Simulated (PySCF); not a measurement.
# Which orbitals make which state

C6H8N2.
Numbering: `[CH2:1]=[CH:2][c:3]1[n:4][cH:5][cH:6][n:7]1[CH3:8]` (hydrogens: H9, H10 on C1; H11 on C2; H12 on C5; H13 on C6; H14, H15, H16 on C8)

The calculation used TDDFT CAM-B3LYP/def2-SVPD, vertical, gas phase, core orbitals frozen in the response (PySCF 2.14.0, density-fitted response routines). One conformer (not necessarily the lowest) at the GFN2-xTB geometry, without solvent, vibrations or thermal averaging. Torsions of this conformer, `[CH2:1]=[CH:2][c:3]1[n:4][cH:5][cH:6][n:7]1[CH3:8]`: C1–C2–C3–N4 0°.

Orbital energies (eV): HOMO-3 -10.07, HOMO-2 -9.14, HOMO-1 -9.05, HOMO -7.25, LUMO 0.26, LUMO+1 1.11, LUMO+2 2.01.

Computed singlets:

```csv
state,E (eV),f
S1,4.94,0.424
S2,5.68,0.0023
S3,5.85,0.021
S4,6.34,0.018
S5,6.61,0.0014
S6,6.81,0.013
S7,6.98,0.113
S8,7.09,0.0036
```

Q: Which orbital pair leads each of S1, S2, S3, S4 and S5, and how does its energy difference Δε compare with the excitation energy?

A: 

| state | leading configuration | weight | Δε (eV) | E (eV) | E − Δε (eV) | f | other configurations |
| --- | --- | --- | --- | --- | --- | --- | --- |
| S1 | HOMO→LUMO | 0.97 | 7.50 | 4.94 | -2.56 | 0.424 | – |
| S2 | HOMO-1→LUMO | 0.96 | 9.31 | 5.68 | -3.63 | 0.0023 | – |
| S3 | HOMO→LUMO+1 | 0.89 | 8.36 | 5.85 | -2.51 | 0.021 | – |
| S4 | HOMO-2→LUMO | 0.73 | 9.39 | 6.34 | -3.05 | 0.018 | H→L+4 (23%) |
| S5 | HOMO→LUMO+2 | 0.85 | 9.26 | 6.61 | -2.64 | 0.0014 | – |

E − Δε runs from -3.63 to -2.51 eV. By orbital difference alone the order would be S1, S3, S5, S2, S4.

H and L stand for HOMO and LUMO. The other states: S6 6.81 eV, f 0.013, H→L+3 (73%), H→L+5 (9%); S7 6.98 eV, f 0.113, H→L+4 (72%), H-2→L (24%); S8 7.09 eV, f 0.0036, H→L+5 (59%), H→L+6 (21%), H→L+3 (9%).

Q: Which computed triplets share their leading configuration (75% or more) with a singlet, and how far apart are the partners?

A: 

```tsv
configuration	triplet	E(T) (eV)	singlet	E(S) (eV)	E(S) − E(T) (eV)
HOMO→LUMO	T1	3.14	S1	4.94	+1.80
HOMO-1→LUMO	T3	5.20	S2	5.68	+0.48
```

The 3 triplets are Tamm–Dancoff values, the singlets full response.

Summed over the main configurations (up to three a state, each over 8%) of all 8 singlets, the electron leaves HOMO with weight 5.37, HOMO-2 with weight 0.96 and HOMO-1 with weight 0.96.

Cost: the TDDFT CAM-B3LYP/def2-SVPD run behind this (16 atoms in its input) needed 53 s of wall time on one thread of Intel Xeon Platinum 8375C, with a peak memory of 1 GiB. The host was shared with other jobs.
